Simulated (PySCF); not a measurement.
# Spin–spin coupling constants

Molfile (atoms numbered from 1):
```
C4HF9O
     RDKit          3D

 15 14  0  0  0  0  0  0  0  0999 V2000
   -0.2383   -0.2248   -1.6192 O   0  0  0  0  0  0  0  0  0  0  0  0
   -0.0038   -0.0164   -0.2756 C   0  0  0  0  0  0  0  0  0  0  0  0
   -1.0188    1.0239    0.2786 C   0  0  0  0  0  0  0  0  0  0  0  0
   -0.6797    1.4668    1.4793 F   0  0  0  0  0  0  0  0  0  0  0  0
   -1.1180    2.0519   -0.5458 F   0  0  0  0  0  0  0  0  0  0  0  0
   -2.2257    0.4552    0.3613 F   0  0  0  0  0  0  0  0  0  0  0  0
   -0.1377   -1.3629    0.4932 C   0  0  0  0  0  0  0  0  0  0  0  0
   -0.3001   -1.1866    1.7944 F   0  0  0  0  0  0  0  0  0  0  0  0
   -1.2045   -2.0149    0.0195 F   0  0  0  0  0  0  0  0  0  0  0  0
    0.9212   -2.1326    0.2988 F   0  0  0  0  0  0  0  0  0  0  0  0
    1.4451    0.5250   -0.1675 C   0  0  0  0  0  0  0  0  0  0  0  0
    1.8624    0.4804    1.0936 F   0  0  0  0  0  0  0  0  0  0  0  0
    1.5050    1.7826   -0.5834 F   0  0  0  0  0  0  0  0  0  0  0  0
    2.2617   -0.1968   -0.9123 F   0  0  0  0  0  0  0  0  0  0  0  0
   -1.0843   -0.6807   -1.7187 H   0  0  0  0  0  0  0  0  0  0  0  0
  1  2  1  0
  2  3  1  0
  3  4  1  0
  3  5  1  0
  3  6  1  0
  2  7  1  0
  7  8  1  0
  7  9  1  0
  7 10  1  0
  2 11  1  0
 11 12  1  0
 11 13  1  0
 11 14  1  0
  1 15  1  0
M  END
```

Method: B3LYP/pcJ-1 (spin–dipole term only in couplings to heteroatoms)//PBE0-D3(BJ)/def2-SVP, PySCF 2.14; isolated molecule, single conformer, non-relativistic. Couplings are averaged over pairs made equivalent by symmetry, fast rotation or ring inversion, so a value needn't be that of the named pair in this geometry, while other rotamers aren't included; one pair stands for each set, and the list holds those of at least 1.5 Hz over up to four bonds, among pairs with at least one F or H atom (others weren't computed). One-bond C–F couplings come out tens of Hz too large with common functionals.

Isotopes: 13C, 19F, 17O, 1H. Couplings to quadrupolar nuclei such as 17O and 33S are rarely resolved in practice.

```json
{"pair": "O1, H15", "bonds": "1", "J (Hz)": "?"}
{"pair": "C3, F4", "bonds": "1", "J (Hz)": "-355.4"}
{"pair": "C2, F4", "bonds": "2", "J (Hz)": "31.3"}
{"pair": "C2, H15", "bonds": "2", "J (Hz)": "-2.5"}
{"pair": "F4, F5", "bonds": "2", "J (Hz)": "61.0"}
{"pair": "C3, H15", "bonds": "3", "J (Hz)": "5.0"}
{"pair": "F4, F8", "bonds": "4", "J (Hz)": "?"}
```

Task: Estimate the withheld couplings, with signs.

Result: 
- 1J(O1,H15) = -79.2 Hz (bond length 0.966 Å)
- 4J(F4,F8) = 8.1 Hz (mean over equivalent pairs that range from 0.0 to 37.9 Hz in this conformer)

Run time: the B3LYP/pcJ-1 indirect spin-spin coupling run behind this (15 atoms in its input) took 2.1 min of wall time on 2 threads of Intel Xeon 6975P-C, with a peak memory of 2.1 GiB. The host was shared with other jobs, which can slow a run.
